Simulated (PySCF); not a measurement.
Isomers of C2H4N2. Gas-phase values, no solvent. One relaxed conformer stands for each flexible species; it need not be the lowest. Strings in code marks are SMILES.

These are PBE-D3(BJ)/def2-TZVP // r2SCAN-D4/def2-TZVP run with PySCF values and carry that method's errors. All candidates: neutral, multiplicity 1. Excitations are Tamm–Dancoff values on a coarser integration grid. The basis has no diffuse functions, so Rydberg states are missing or too high.

```yaml
S1 excitation (TDA): 5.66 eV
T1 excitation (TDA): 5.38 eV
LUMO: -0.58 eV
```

Task: Which member has these values?
A) `[H]/N=C\N=C` (C–N–C–N torsion 67°)
B) `CNC#N`
C) `N=C=CN`
D) `CN=C=N`

Result: B, `CNC#N`. The others give `N=C=CN`: 3.34 eV, 2.85 eV, -1.48 eV; `[H]/N=C\N=C` (C–N–C–N torsion 67°): 3.86 eV, 3.40 eV, -2.45 eV; `CN=C=N`: 6.16 eV, 5.38 eV, -0.38 eV
